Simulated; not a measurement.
An input meant for C₁₈H₂₈N⁺, a doped nanocrystal cut from the lattice of diamond (N on an inner site) (charge 1, singlet; with a point charge).

```yaml
crystal:
  periodic: [true, true, true]
  atoms:
    - {symbol: C, position_ang: [-0.878773, -0.881348, -0.937575]}
    - {symbol: C, position_ang: [-0.888792, -0.889394, 2.722348]}
    - {symbol: C, position_ang: [-0.891702, 0.890852, -2.725722]}
    - {symbol: C, position_ang: [-0.879273, 0.877042, 0.928922]}
    - {symbol: C, position_ang: [0.891188, -0.891945, -2.728089]}
    - {symbol: C, position_ang: [0.878560, -0.881366, 0.929587]}
    - {symbol: C, position_ang: [0.879386, 0.876928, -0.936819]}
    - {symbol: C, position_ang: [0.894432, 0.893204, 2.715159]}
    - {symbol: C, position_ang: [-1.766895, 0.003557, -1.824189]}
    - {symbol: C, position_ang: [0.005780, -1.768300, -1.825885]}
    - {symbol: C, position_ang: [-0.000144, 0.000802, -3.614632]}
    - {symbol: C, position_ang: [-1.765766, -0.006889, 1.818151]}
    - {symbol: C, position_ang: [-0.005811, -1.767116, 1.819341]}
    - {symbol: N, position_ang: [-0.000039, -0.002278, -0.004026]}
    - {symbol: C, position_ang: [0.004189, 0.004257, 3.606401]}
    - {symbol: C, position_ang: [-0.005404, 1.765587, -1.822946]}
    - {symbol: C, position_ang: [0.006028, 1.766853, 1.813185]}
    - {symbol: C, position_ang: [1.766917, -0.007705, -1.824284]}
    - {symbol: C, position_ang: [1.768228, 0.003780, 1.814301]}
    - {symbol: H, position_ang: [-1.501295, -1.505014, -0.276362]}
    - {symbol: H, position_ang: [-1.531799, -1.531924, 3.356753]}
    - {symbol: H, position_ang: [-1.536401, 1.535725, -3.356061]}
    - {symbol: H, position_ang: [-1.503932, 1.498285, 0.267355]}
    - {symbol: H, position_ang: [1.535286, -1.535616, -3.360262]}
    - {symbol: H, position_ang: [1.499758, -1.506248, 0.268264]}
    - {symbol: H, position_ang: [1.502811, 1.499414, -0.275302]}
    - {symbol: H, position_ang: [1.540224, 1.538903, 3.343489]}
    - {symbol: H, position_ang: [-2.390848, -0.679467, -2.435993]}
    - {symbol: H, position_ang: [-2.481209, 0.605230, -1.227566]}
    - {symbol: H, position_ang: [-0.677614, -2.393107, -2.436466]}
    - {symbol: H, position_ang: [0.609521, -2.481647, -1.230247]}
    - {symbol: H, position_ang: [-0.629476, -0.627776, -4.278560]}
    - {symbol: H, position_ang: [0.629490, 0.631577, -4.276274]}
    - {symbol: H, position_ang: [-2.477234, -0.612812, 1.222448]}
    - {symbol: H, position_ang: [-2.392340, 0.676916, 2.426390]}
    - {symbol: H, position_ang: [-0.611733, -2.479419, 1.224609]}
    - {symbol: H, position_ang: [0.677845, -2.392916, 2.428589]}
    - {symbol: H, position_ang: [-0.624345, 0.635615, 4.268426]}
    - {symbol: H, position_ang: [0.634614, -0.623642, 4.269948]}
    - {symbol: H, position_ang: [-0.607584, 2.478591, -1.225272]}
    - {symbol: H, position_ang: [0.677608, 2.390753, -2.433567]}
    - {symbol: H, position_ang: [-0.676618, 2.391403, 2.424860]}
    - {symbol: H, position_ang: [0.606116, 2.480357, 1.214093]}
    - {symbol: H, position_ang: [2.478604, -0.612085, -1.227332]}
    - {symbol: H, position_ang: [2.393277, 0.675443, -2.433500]}
    - {symbol: H, position_ang: [2.391537, -0.678991, 2.427067]}
    - {symbol: H, position_ang: [2.483027, 0.603132, 1.216047]}
basis:
  gaussian: {orbitals: STO-3G, point_charges: [{charge: -1.00, position_ang: [7.105, 0.687, -0.525]}]}
total_charge: 1
magnetization: {spin_polarized: true, initial_magnetization: 0}
hamiltonian: {xc: {name: PBE-QIDH}}
scf: {lower_state_search: off}
```

```sh
$ dft run in.yaml --threads 2 --pin off --events-out ev --progress --plain --max-ram 32768MiB --backend cuda --devices 0, --max-vram 18GiB
```

Task: Predict how the program answers.

Result: The program refused the input. The species is marked periodic without a cell.
```
Error: YAML parse error: error: line 2 column 3: crystal: missing field `lattice` (a structure is typed as `lattice` and `atoms`, a molecule's as `atoms` in Å alone, or read from a run's directory, `checkpoint`)
 --> <input>:2:3
1 | crystal:
2 |   periodic: [true, true, true]
3 |   atoms:
4 |     - {symbol: C, position_ang: [-0.878773, -0.881348, -0.937575]}
```

Run time: the run behind this (47 atoms in its input) lasted 0.05 s of wall time on one NVIDIA H100 GPU, with 2 threads of AMD EPYC 7R13. The host and GPU were shared, and the program was a development build.
